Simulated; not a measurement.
A set of 12 reactions (ligand exchange), with CCSD(T)/CBS values in kJ/mol:

| reaction | ΔE |
| --- | --- |
| `B[SiH](O)[SiH3]` + `NCS` → `BSCN` + `O[SiH2][SiH3]` | -125.0 |
| `BC(=O)OC` + `N=CO` → `BOC=N` + `COC=O` | -110.4 |
| `[CH3][Al]([CH3])[F]` + HCl → `[CH3][Al]([CH3])[Cl]` + H–F | 18.0 |
| `FC#[C][GeH2][SiH3]` + `N[SiH2]O[SiH3]` → `[SiH3]N[SiH2]O[SiH3]` + `FC#[C][GeH3]` | -37.8 |
| `FB(F)OP` + `[OH][AlH2]` → `[AlH2][O]P` + `OB(F)F` | -17.9 |
| `[SiH3][GeH2][GeH2][SiH2][GeH3]` + `COB(O)F` → `COB(F)O[SiH3]` + `[GeH3][SiH2][GeH2][GeH3]` | -62.7 |
| `C[SiH2][Se]C=O` + PH₃ → `C[SiH2]P` + `O=C[SeH]` | 46.2 |
| `CCOBF` + `C[NH][GeH3]` → `C[N]([GeH3])BF` + `CCO` | 8.4 |
| `BN[SiH2][SiH3]` + `CCB(O)S` → `CCB(S)O[SiH3]` + `BN[SiH3]` | -89.7 |
| `[OH][Mg][SH]` + CH₃OH → `C[O][Mg][SH]` + H₂O | -1.8 |
| `[InH2][CH2]N1[SiH2][SiH2]1` + `C[SeH]` → `C[Se][InH2]` + `CN1[SiH2][SiH2]1` | -146.9 |
| `N=C(Cl)BN` + `N=CO` → `N=COBN` + `N=CCl` | -68.0 |

Program: an electronic-structure code. Geometries: PBE0-D4/def2-TZVP. ΔE: electronic, gas phase. CCSD(T)/CBS is the MP2 limit (def2-TZVPP, def2-QZVPP) plus CCSD(T) − MP2 in def2-TZVPP, frozen cores. This one scheme is used for every species. Functionals use def2-TZVPP. B3LYP here is the variant with VWN-RPA as its local correlation; programs differ in this. def2 core potentials past Kr. For Ge, In, Mg, Se outer-core shells are correlated without core-valence functions, which leaves a few kJ/mol of doubt a bond. Scalar relativity is left out up to krypton. Each species was taken in one conformer, which may not be the lowest.

Q: Give the mean, mean absolute and largest difference (level minus CCSD(T)/CBS, kJ/mol) for: r2SCAN-D4, PBE0-D4, B3LYP-D4, ωB97X-V, ωB97M-V, B2PLYP, r2SCAN, PBE0, B3LYP, HF/def2-TZVPP, CCSD/def2-TZVPP, CCSD(T)/def2-TZVPP, MP2/def2-QZVPP, MP2/CBS(def2). (Best estimate.)

A: Computed: 
```tsv
level	mean	mean absolute	largest
r2SCAN-D4	2.2	4.1	9.1
PBE0-D4	3.5	6.1	19.2
B3LYP-D4	0.5	1.6	5.6
ωB97X-V	0.6	2.4	-4.9
ωB97M-V	-0.3	1.8	4.0
B2PLYP	-0.6	3.3	-8.4
r2SCAN	2.3	4.4	9.6
PBE0	3.6	6.5	20.7
B3LYP	0.8	4.7	10.4
HF/def2-TZVPP	-8.4	12.5	-32.8
CCSD/def2-TZVPP	-0.9	2.7	-5.0
CCSD(T)/def2-TZVPP	0.1	1.7	4.8
MP2/def2-QZVPP	-2.2	3.1	-8.7
MP2/CBS(def2)	-2.1	2.8	-8.4
```

The largest T1 diagnostic in the set is 0.018, for `BC(=O)OC` (customary mark 0.02).

CCSD(T)/CBS is a level of theory with its own doubt, and the functionals carry their triple-zeta basis error, so these figures describe this set and don't rank the functionals.

Wall times of runs on species here (2 to 17 atoms): PBE0-D4/def2-TZVPP single point (47 runs), 0.15 to 14 s each on 2 to 4 threads, plus one NVIDIA H100 GPU for 5 of the runs; B97M-V/def2-TZVPP single point (44 runs), 0.45 to 33 s each on 2 to 4 threads, plus one NVIDIA H100 GPU for 3 of the runs; CCSD(T)/def2-QZVPP single point (8 runs), 0.75 s to 9.2 min each on 2 to 4 threads; PBE0-D4/def2-TZVP vibrational analysis (43 runs), 0.8 s to 9.3 min each on 2 to 4 threads, plus one NVIDIA H100 GPU for 2 of the runs. They ran on various AMD EPYC, Arm Neoverse and Intel Xeon processors (where recorded). Some hosts and some GPUs were shared with other jobs. The program was a development build.
